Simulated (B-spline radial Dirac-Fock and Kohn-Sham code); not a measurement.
## Auger decay of the M3 hole in No³⁺

System: the No³⁺ ion, configuration 1s2 2s2 2p6 3s2 3p6 3d10 4s2 4p6 4d10 4f14 5s2 5p6 5d10 5f13 6s2 6p6, inside a Watson sphere of charge -3 and radius 2 Å (a model of the Madelung potential; inside it an electron's potential energy is raised by 21.6 eV).

Input of the calculation (task.json; shells as n, l, electrons):

```json
{"items": [{
  "Z": 102,
  "q": 3,
  "cfg": [[1, 0, 2], [2, 0, 2], [2, 1, 6], [3, 0, 2], [3, 1, 6], [3, 2, 10], [4, 0, 2], [4, 1, 6], [4, 2, 10], [4, 3, 14], [5, 0, 2], [5, 1, 6], [5, 2, 10], [5, 3, 13], [6, 0, 2], [6, 1, 6]],
  "A": 259,
  "rrms": 5.8989,
  "watson": [-3, 2.0],
  "do": ["binding", "quiet", "decay"],
  "holes": ["K", "L1", "L2", "L3", "M1", "M2", "M3", "M4", "M5", "N1", "N2", "N3", "N4", "N5", "N6", "N7"]
}]}
```

Launch: `python xray_run.py task.json out`

Method: a relativistic independent-particle model: LDA orbitals of the hole state, radiative multipoles to third order, Auger rates from the Coulomb interaction with a continuum orbital, Dirac-Fock energies. Computed with a B-spline atomic structure program. Kinetic energies are configuration averages from the vacuum level; the two-hole energies are estimated from single-hole states.

```csv
transition,kinetic energy (eV),width (meV),share (%)
M3-M5N6,–,3060,24.9
M3-M5N7,–,3700,30.1
M3-M5O1,427.1,361,2.9
M3-M5O2,515.7,403,3.3
M3-M5O3,627.8,350,2.8
M3-M5O7,928.3,238,1.9
M3-N3N5,3110.2,286,2.3
M3-N3N6,–,226,1.8
M3-N3N7,–,256,2.1
M3-N6N7,–,276,2.2
```

A dash stands for an energy that rests on an unreliable hole state.

Coster-Kronig rates are the weakest part of this model and often come out 1.5 to 2.5 times too large. The listed channels hold 74 % of the non-radiative rate. Summed by principal shells, of 12.3 eV in all: MMN 54.9 %, MNN 18.4 %, MMO 18.3 %, MNO 5.5 %, MMP 1.9 %, MNP 0.4 %.
